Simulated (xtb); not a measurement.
HI, charge -1, doublet, at the geometry of the source list (a state made from the parent by changing its charge; the spin is typed, not shown lowest); GFN2-xTB run with xtb.

A correct input:

Input for xtb:
```
$ xtb mol.xyz --gfn 2 --chrg -1 --uhf 1 --json

# file mol.xyz
2

I      0.78500000     0.00000000     0.00000000
H     -0.78500000     0.00000000     0.00000000
```

It converges to -4.33798 Eh.

Edit:
```diff
-$ xtb mol.xyz --gfn 2 --chrg -1 --uhf 1 --json
+$ xtb mol.xyz --gfn 2 --chrg -1 --uhf 2 --json
```

### Question
What does the program do after this edit?

### Answer
--uhf was given the multiplicity, not the number of unpaired electrons. The program accepts it and gives the same energy as the correct input, -4.33798 Eh, so here the slip does no harm.

Edit:
```diff
-I      0.78500000     0.00000000     0.00000000
+I    -0.54950000    0.00000000    0.00000000
```

### Question
What happens when this is run?

### Answer
Atom 1 was placed far too close to atom 2. The run ends without an error, but with the wrong result: 96.62418 Eh against -4.33798 Eh for the correct input (100.96 Eh). Signs: gap 0.03 eV in place of 6.32 eV; gradient norm 534.038 Eh/bohr in place of 0.270 Eh/bohr.

Edit:
```diff
 2
-
```

### Question
Predict the outcome of the edited job.

### Answer
The XYZ file lacks its comment line. The program stops before any SCF cycle: `-1- Error: Atom number missmatch in xyz file`.

Edit:
```diff
-I      0.78500000     0.00000000     0.00000000
+I     0.78500000    0.00000000
```

### Question
Predict the outcome of the edited job.

### Answer
The z coordinate of atom 1 was lost. The program stops before any SCF cycle: `-1- Error: Could not parse coordinates from xyz file`.
